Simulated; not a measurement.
Geometry optimisation, RHF/def2-SVP.

Input file:

```yaml
crystal:
  periodic: [false, false, false]
  atoms:
    - { symbol: Ta, position_ang: [0.0, 0.0, 0.0] }
    - { symbol: O, position_ang: [2.37, 0.0, 0.0] }
    - { symbol: H, position_ang: [2.7071, -0.5308, 0.7903] }
    - { symbol: O, position_ang: [0.0, 0.0, 2.02] }
    - { symbol: H, position_ang: [-0.2547, -0.9174, 2.3571] }
    - { symbol: O, position_ang: [0.0, 0.0, -2.02] }
    - { symbol: H, position_ang: [-0.6343, -0.71, -2.3571] }
    - { symbol: O, position_ang: [-1.01, 1.7493, 0.0] }
    - { symbol: H, position_ang: [-1.4859, 1.8638, 0.8834] }
    - { symbol: F, position_ang: [-0.965, -1.6714, 0.0] }
    - { symbol: P, position_ang: [0.8892, 2.2041, 1.5178] }
    - { symbol: H, position_ang: [1.296, 1.7607, 2.804] }
    - { symbol: H, position_ang: [1.9873, 2.8198, 0.861] }
    - { symbol: H, position_ang: [2.1346, 1.1145, 0.7675] }
basis:
  gaussian: { orbitals: def2-SVP }
hamiltonian:
  xc: hf
relax:
  f_tol: 0.15
  max_steps: 25
  restrain:
    - { distance: [0, 10], at: 2.52, k: 30.0 }
    - { distance: [13, 1], at: 1.01, k: 30.0 }
    - { distance: [0, 1], at: 3.22, k: 30.0 }
    - { distance: [13, 10], at: 2.62, k: 30.0 }
```

Command:

```bash
$ dft run input.yaml --threads 4 --pin off --max-ram 5120MiB --backend cpu --events-out ev --progress --plain --runs-dir out
```

Question: Where does it end, and by what steps?

Answer: The run ended unconverged. The restraints hold the end off the free minimum; the threshold counts their pulls, which the force column leaves out. Restrained pairs: Ta1–P11 (2.82 → 2.54 Å), O2–H14 (1.37 → 0.97 Å), Ta1–O2 (2.37 → 3.21 Å), P11–H14 (1.82 → 2.63 Å). After 24 steps the energy has fallen by 5.938 eV (the restraints' own energy left out); H7 moved furthest, 2.01 Å.

| step | energy less start (eV) | largest force component (eV/Å) | accepted |
| --- | --- | --- | --- |
| 0 | 0.0000 | 5.787 | yes |
| 1 | -0.9840 | 4.041 | yes |
| 2 | -1.8705 | 5.017 | yes |
| 3 | -2.9388 | 3.141 | yes |
| 4 | -3.7647 | 2.160 | yes |
| 5 | -4.2767 | 1.882 | yes |
| 6 | -4.8071 | 1.851 | yes |
| 7 | -5.1475 | 1.403 | yes |
| 8 | -5.3644 | 1.364 | yes |
| 9 | -5.5602 | 1.254 | yes |
| 10 | -5.6898 | 1.368 | yes |
| 11 | -5.7689 | 1.464 | yes |
| 12 | -5.8163 | 1.394 | yes |
| 13 | -5.8406 | 1.412 | yes |
| 14 | -5.8055 | 2.395 | no |
| 15 | -5.8825 | 1.428 | yes |
| 16 | -5.9064 | 1.344 | yes |
| 17 | -5.9197 | 1.294 | yes |
| 18 | -5.9206 | 1.307 | yes |
| 19 | -5.9027 | 1.591 | no |
| 20 | -5.9248 | 1.308 | yes |
| 21 | -5.9253 | 1.283 | yes |
| 22 | -5.9342 | 1.272 | yes |
| 23 | -5.9317 | 1.174 | no |
| 24 | -5.9376 | 1.249 | yes |

```xyz
14
Properties=species:S:1:pos:R:3
Ta -0.479 0.398 0.291
O 2.599 -0.516 0.223
H 2.812 -1.252 0.778
O -0.492 -0.021 2.142
H -0.232 -0.260 3.014
O -0.003 0.840 -1.476
H 0.590 0.880 -2.206
O -2.207 1.134 0.240
H -2.886 1.265 0.884
F -0.360 -1.458 -0.096
P 1.060 2.296 0.995
H 1.820 1.764 2.060
H 2.077 2.331 0.021
H 2.737 0.283 0.754
```

Run time: 120 s on 4 threads of Intel(R) Xeon(R) Platinum 8259CL CPU @ 2.50GHz (Skylake/Cascade Lake) (shared host), peak memory 0.5 GiB.
